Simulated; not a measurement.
A set of 12 reactions (substitution), with CCSD(T)/CBS values in kJ/mol:

```json
{"reaction": "`CB[S][GeH3]` + `O[Si](O)(Cl)Cl` → `CO[Si](O)(Cl)Cl` + `B[S][GeH3]`", "ΔE": "100.9"}
{"reaction": "`OCc1ccccc1` + `OBS` → `OBSCO` + `c1ccccc1`", "ΔE": "12.3"}
{"reaction": "`CC(C)BO` + `CC(C)[O][Ge][OH]` → `CC(C)[O][Ge][O]C(C)C` + `BO`", "ΔE": "55.3"}
{"reaction": "`CC(C)[O][InH2]` + `NBO` → `CNBO` + `CC[O][InH2]`", "ΔE": "57.7"}
{"reaction": "`CC[SiH2]CS` + `BN` → `BNCS` + `CC[SiH3]`", "ΔE": "64.2"}
{"reaction": "`CC(C)[TeH]` + `[OH][Hf]([OH])([OH])[F]` → `CC(C)[O][Hf]([OH])([OH])[F]` + H₂Te", "ΔE": "31.5"}
{"reaction": "`CC(O)N[SiH3]` + `[NH2][Mg][SH]` → `C[S][Mg][NH2]` + `OCN[SiH3]`", "ΔE": "52.0"}
{"reaction": "`[CH3][GaH][CH3]` + `NO` → `CON` + `[CH3][GaH2]`", "ΔE": "77.9"}
{"reaction": "`CCOB(O)O` + `N[SiH3]` → `CCN[SiH3]` + `OB(O)O`", "ΔE": "-10.7"}
{"reaction": "`CCC(C)(C)C(C)C` + `CC(=N)BO` → `C/N=C(\\C)BO` + `CCC(C)C(C)C`", "ΔE": "27.2"}
{"reaction": "`CCCCC(C=O)CC` + CH₃NH₂ → `CCCCNC` + `CCCC=O`", "ΔE": "18.6"}
{"reaction": "`C=CCN[SiH3]` + `FC(F)(F)S` → `C=CCSC(F)(F)F` + `N[SiH3]`", "ΔE": "-37.6"}
```

Isolated molecules relaxed with PBE0-D4/def2-TZVP; ΔE leaves out vibrations. CCSD(T)/CBS is the MP2 limit (def2-TZVPP, def2-QZVPP) plus CCSD(T) − MP2 in def2-TZVPP, frozen cores. This one scheme is used for every species. Functionals use def2-TZVPP. B3LYP here is the variant with VWN-RPA as its local correlation; programs differ in this. Elements past krypton have def2 core potentials. For Ga, Ge, Hf, In, Mg, Te outer-core shells are correlated without core-valence functions, which leaves a few kJ/mol of doubt a bond. Scalar relativity is left out up to krypton. Each species was taken in one conformer, which may not be the lowest.

Q: Give the mean, mean absolute and largest difference (level minus CCSD(T)/CBS, kJ/mol) for: PBE0-D4, ωB97M-V, B2PLYP, r2SCAN, B3LYP, HF/def2-TZVPP, MP2/def2-TZVPP, SCS-MP2/def2-TZVPP, CCSD/def2-TZVPP, CCSD(T)/def2-TZVPP, HF/def2-QZVPP, MP2/def2-QZVPP, MP2/CBS(def2), CCSD/CBS(def2). (An estimate is asked.)

A: Computed: 
```tsv
level	mean	mean absolute	largest
PBE0-D4	-3.0	4.2	-8.1
ωB97M-V	-2.0	2.9	-11.0
B2PLYP	-4.5	5.5	-11.2
r2SCAN	-3.3	4.7	-10.2
B3LYP	-7.5	9.3	-20.4
HF/def2-TZVPP	-8.6	12.0	-26.0
MP2/def2-TZVPP	1.7	2.4	4.6
SCS-MP2/def2-TZVPP	-1.7	2.7	-5.1
CCSD/def2-TZVPP	-1.6	3.9	-12.6
CCSD(T)/def2-TZVPP	-1.3	3.1	-10.4
HF/def2-QZVPP	-8.7	12.0	-25.7
MP2/def2-QZVPP	2.4	3.5	9.1
MP2/CBS(def2)	3.0	4.5	13.4
CCSD/CBS(def2)	-0.3	1.1	2.3
```

The largest T1 diagnostic in the set is 0.016, for `CC[O][InH2]` (customary mark 0.02).

CCSD(T)/CBS is a level of theory with its own doubt, and the functionals carry their triple-zeta basis error, so these figures describe this set and don't rank the functionals.

Wall times of runs on species here (3 to 26 atoms): PBE0-D4/def2-TZVPP single point (47 runs), 0.25 to 12 s each on 2 to 6 threads, plus one NVIDIA H100 GPU for 13 of the runs; wB97M-V/def2-TZVPP single point (47 runs), 0.95 to 24 s each on 2 to 6 threads, plus one NVIDIA H100 GPU for 13 of the runs; PBE0-D4/def2-TZVP relaxation (47 runs), 1.4 s to 1.7 min each on 2 to 6 threads, plus one NVIDIA H100 GPU for 13 of the runs; PBE0-D4/def2-TZVP vibrational analysis (29 runs), 1.5 s to 9 min each on 2 to 4 threads, plus one NVIDIA H100 GPU for 2 of the runs. They ran on various AMD EPYC, Arm Neoverse and Intel Xeon processors (where recorded). Some hosts and some GPUs were shared with other jobs. The program was a development build.
